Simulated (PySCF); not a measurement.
All of these have the formula C3H8O2SSi. Computed with TDDFT wB97X-D/def2-SVPD, vertical, gas phase, core orbitals frozen in the response (PySCF 2.14.0, density-fitted response routines). Geometries: GFN2-xTB; one conformer of each isolated species. Triplets are in the Tamm–Dancoff approximation.

A. `O[SiH](O)SC1CC1`
B. `CS[Si@H](O)CC=O`
C. `C[C@H]([SiH2]S)C(=O)O`

Lowest singlet levels (six at most, fewer where fewer were computed) with oscillator strengths:

1. 213 nm (f 0.006); 198 nm (f 0.003); 196 nm (f 0.021); 186 nm (f 0.010); 176 nm (f 0.018); 164 nm (f 0.093); T1 5.39 eV
2. 286 nm (f 0.004); 217 nm (f 0.000); 216 nm (f 0.004); 183 nm (f 0.011); 182 nm (f 0.042); 173 nm (f 0.197); T1 3.82 eV
3. 220 nm (f 0.000); 187 nm (f 0.055); 179 nm (f 0.015); 174 nm (f 0.029); 169 nm (f 0.006); 167 nm (f 0.042); T1 5.31 eV

Problem. Match each spectrum to its molecule.

Solution. 1 = C, 2 = B, 3 = A.
- A: S1 at 5.63 eV, HOMO→LUMO (58%), HOMO→LUMO+1 (18%), HOMO→LUMO+2 (9%); Löwdin shares by element: HOMO sulfur 65%, carbon 20% or more, silicon 7%; LUMO sulfur 33%, silicon 20%, oxygen 20% or more, hydrogen 11% or more (atoms not listed hold the other 16%); HOMO -8.61 and LUMO 1.57 eV.
- B: S1 at 4.34 eV, HOMO-1→LUMO (90%); Löwdin shares by element: HOMO sulfur 72%, carbon 11% or more, silicon 8%; LUMO carbon 48% or more, oxygen 29% or more, silicon 7% (atoms not listed hold the other 16%); HOMO -8.84 and LUMO 0.42 eV.
- C: S1 at 5.83 eV, HOMO-1→LUMO (69%), HOMO-2→LUMO (13%); Löwdin shares by element: HOMO sulfur 74%, silicon 11%, hydrogen 6% or more; LUMO oxygen 32%, carbon 28% or more, silicon 13% (atoms not listed hold the other 27%); HOMO -9.07 and LUMO 1.35 eV.

Timing: 3 timed runs behind this (TDDFT wB97X-D/def2-SVPD; inputs of 15 atoms) took 45 to 91 s of wall time each, on one thread of Arm Neoverse N1 or Arm Neoverse V1 (where recorded). Some hosts were shared, so the times are rough.
